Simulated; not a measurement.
Total energies of CH7B3O (relaxed from a model of B3H7(CO), whose bonding it doesn't keep) from the program at PBE-D4/def2-TZVP, gas phase (1 Eh = 27.2114 eV = 2625.5 kJ/mol). The reference geometry is relaxed at PBE0-D4/def2-SVP.

```xyz
12

B     0.221    0.808   -0.833
B     0.596    0.537    0.867
H     0.379    1.651    0.181
B     0.045   -0.890   -0.153
C    -1.439   -1.113    0.146
O    -2.534   -1.274    0.369
H     0.229   -1.276   -1.292
H     1.162    0.922   -1.579
H    -0.876    1.115   -1.250
H     1.765    0.483    1.157
H    -0.211    0.633    1.768
H     0.663   -1.597    0.620
```

| state | geometry | energy (Eh) |
| --- | --- | --- |
| charge 0 singlet | reference | -191.87292 |
| charge 1 doublet | reference | -191.48532 |
| free B atom (doublet) | – | -24.61008 |
| free H atom (doublet) | – | -0.49962 |
| free C atom (triplet) | – | -37.79597 |
| free O atom (triplet) | – | -75.00967 |

Work out the vertical ionisation energy to the doublet.

E(charge 1 doublet) − E(charge 0 singlet) = -191.48532 − (-191.87292) = 0.38760 Eh = 10.55 eV. For comparison, −ε of the highest occupied level is 7.39 eV at this level, 3.16 eV less.

What is the binding energy per atom against free atoms?

Atoms: 3 × (-24.61008) + 7 × (-0.49962) + 1 × (-37.79597) + 1 × (-75.00967) = -190.13322 Eh. Binding: -190.13322 − (-191.87292) = 1.73970 Eh = 47.34 eV, or 3.94 eV for each of 12 atoms (no zero-point energy, no counterpoise term).

Time and hardware: of two timed runs behind this (PBE-D4/def2-TZVP single point; inputs of 12 atoms), the shorter took 1.5 s of wall time and the longer 3.2 s, on 4 threads of Arm Neoverse V2. Launch command: `dft run in.yaml --threads 4 --pin off --events-out ev --progress --plain --max-ram 3916MiB`. The hosts were shared with other jobs. The program was a development build.
